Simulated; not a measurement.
Reactions of `C[S][SbH2]`.

Computed with an electronic-structure code on PBE0-D4/def2-TZVP structures; ΔE is electronic, products minus reactants. CCSD(T)/CBS is the MP2 limit (def2-TZVPP, def2-QZVPP) plus CCSD(T) − MP2 in def2-TZVPP, frozen cores. This one scheme is used for every species, atoms too. DFT in def2-TZVPP. Open shells (•) are unrestricted, without spin–orbit coupling. Spin–orbit coupling would lower the free atoms: a little for C, S. Elements past krypton have def2 core potentials. For Ge, Nb, Sb outer-core shells are correlated without core-valence functions, so the limit isn't a true one: a few kJ/mol of doubt a bond, and 10 to 20 or more in all where bonds break to atoms. Scalar relativity is left out up to krypton. Each species was taken in one conformer, which may not be the lowest.

```json
{"reaction": "`C[S][SbH2]` + `CB(O)S` → `COB(C)S` + `[SH][SbH2]`", "CCSD(T)/CBS(def2) (kJ/mol)": "?"}
{"reaction": "`C[S][SbH2]` → `[CH2]` (triplet) + `[SH][SbH2]`", "CCSD(T)/CBS(def2) (kJ/mol)": "421"}
{"reaction": "`C[S][SbH2]` + `N[SiH3]` → `[SiH3][NH][SbH2]` + CH₃SH", "CCSD(T)/CBS(def2) (kJ/mol)": "52"}
{"reaction": "`C[S][SbH2]` + `C=N[SiH2][SiH2]O` → `C=N[SiH2][SbH2]` + `CS[SiH2]O`", "CCSD(T)/CBS(def2) (kJ/mol)": "-75"}
{"reaction": "`C[S][SbH2]` → C• + 5 H• + S• + Sb•", "CCSD(T)/CBS(def2) (kJ/mol)": "?"}
{"reaction": "`C[S][SbH2]` + `CC(C)[Si]O` → `C[CH](C)[SbH2]` + `CS[Si]O`", "CCSD(T)/CBS(def2) (kJ/mol)": "-62"}
{"reaction": "`C[S][SbH2]` + `C[SiH]([AlH2])Cl` → `C[SiH](Cl)[SbH2]` + `C[S][AlH2]`", "CCSD(T)/CBS(def2) (kJ/mol)": "?"}
{"reaction": "`C[S][SbH2]` → `S[CH2][SbH2]`", "CCSD(T)/CBS(def2) (kJ/mol)": "69"}
{"reaction": "`C[S][SbH2]` + `[NH]=[Nb]([OH])([OH])[F]` → `C[O][Nb](=[NH])([OH])[F]` + `[SH][SbH2]`", "CCSD(T)/CBS(def2) (kJ/mol)": "31"}
{"reaction": "`C[S][SbH2]` + `C#[C][GeH3]` → `C#[C][GeH2][SbH2]` + CH₃SH", "CCSD(T)/CBS(def2) (kJ/mol)": "-10"}
```

(1) Fill in the missing values. (Best estimate.)

Largest T1 diagnostic: 0.021, for `[NH]=[Nb]([OH])([OH])[F]`.

Answers

(1) The calculation gave: `C[S][SbH2]` + `CB(O)S` → `COB(C)S` + `[SH][SbH2]`: +33.8 kJ/mol; `C[S][SbH2]` → C• + 5 H• + S• + Sb•: +2382.4 kJ/mol; `C[S][SbH2]` + `C[SiH]([AlH2])Cl` → `C[SiH](Cl)[SbH2]` + `C[S][AlH2]`: -116.1 kJ/mol.

Wall-clock times of runs on species here (3 to 13 atoms): PBE0-D4/def2-TZVPP single point (22 runs), 0.35 to 9.5 s each on 2 to 4 threads; PBE0-D4/def2-TZVP relaxation (22 runs), 2.4 to 84 s each on 2 to 4 threads, plus one NVIDIA H100 GPU for one of the runs; CCSD(T)/def2-QZVPP single point (4 runs), 5.5 to 49 s each on 2 to 4 threads, plus one NVIDIA H100 GPU for one of the runs; PBE0-D4/def2-TZVP vibrational analysis (19 runs), 1.9 s to 3.5 min each on 2 to 4 threads. They ran on various AMD EPYC, Arm Neoverse and Intel Xeon processors (where recorded). Some hosts and some GPUs were shared, and the program was a development build.
